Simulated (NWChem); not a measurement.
System meant: CHCl2NOSi; SMILES Cl[Si]1(Cl)N=CO1

Here is an NWChem input.

```
start job
memory heap 200 mb stack 900 mb global 1100 mb
geometry units angstroms noautoz
  Cl    -0.018793     1.122901     1.675480
  Si    -0.076687    -0.044925     0.000000
  Cl    -0.018793     1.122901    -1.675480
  N     -1.126895    -1.483697     0.000000
  C      0.013309    -2.107233     0.000000
  O      1.148490    -1.314446     0.000000
  H      0.183171    -3.203478     0.000000
end
basis spherical
  * library def2-svp
end
dft
  odft
  mult 2
  xc pbe0
  iterations 150
  mulliken
end
task dft energy
```

End of the output:

```
 Summary of "ao basis" -> "ao basis" (spherical)
 ------------------------------------------------------------------------------
       Tag                 Description            Shells   Functions and Types
 ---------------- ------------------------------  ------  ---------------------
 Cl                         def2-svp                 8       18   4s3p1d
 Si                         def2-svp                 8       18   4s3p1d
 N                          def2-svp                 6       14   3s2p1d
 C                          def2-svp                 6       14   3s2p1d
 O                          def2-svp                 6       14   3s2p1d
 H                          def2-svp                 3        5   2s1p

 Summary of "ao basis" -> "ao basis" (spherical)
 ------------------------------------------------------------------------------
       Tag                 Description            Shells   Functions and Types
 ---------------- ------------------------------  ------  ---------------------
 Cl                         def2-svp                 8       18   4s3p1d
 Si                         def2-svp                 8       18   4s3p1d
 N                          def2-svp                 6       14   3s2p1d
 C                          def2-svp                 6       14   3s2p1d
 O                          def2-svp                 6       14   3s2p1d
 H                          def2-svp                 3        5   2s1p

      Symmetry analysis of basis
      --------------------------

        a'         65
        a"         36

  number of electrons :                   70
  multiplicity        :                    2
 ------------------------------------------------------------------------
  no. of electrons and multiplicity not compatible                  70
 ------------------------------------------------------------------------
 ------------------------------------------------------------------------
  current input line :
    22: task dft energy
 ------------------------------------------------------------------------
 ------------------------------------------------------------------------
 There is an error in the input file
 ------------------------------------------------------------------------
 For more information see the NWChem manual at https://nwchemgit.github.io

0: no. of electrons and multiplicity not compatible:Received an Error in Communication
```

**Question.** Find the fault in this run and fix the input.

**Answer.** The input was rejected before any calculation. Cause: the multiplicity doesn't fit the number of electrons (an even count wants an odd multiplicity, and the reverse). This input runs:
```
start job
memory heap 200 mb stack 900 mb global 1100 mb
geometry units angstroms noautoz
  Cl    -0.018793     1.122901     1.675480
  Si    -0.076687    -0.044925     0.000000
  Cl    -0.018793     1.122901    -1.675480
  N     -1.126895    -1.483697     0.000000
  C      0.013309    -2.107233     0.000000
  O      1.148490    -1.314446     0.000000
  H      0.183171    -3.203478     0.000000
end
basis spherical
  Cl library def2-svp
  Si library def2-svp
  N library def2-svp
  C library def2-svp
  O library def2-svp
  H library def2-svp
end
dft
  xc pbe0
  iterations 150
  mulliken
end
task dft energy
```
It converges to -1377.57226 Ha (PBE0/def2-SVP).
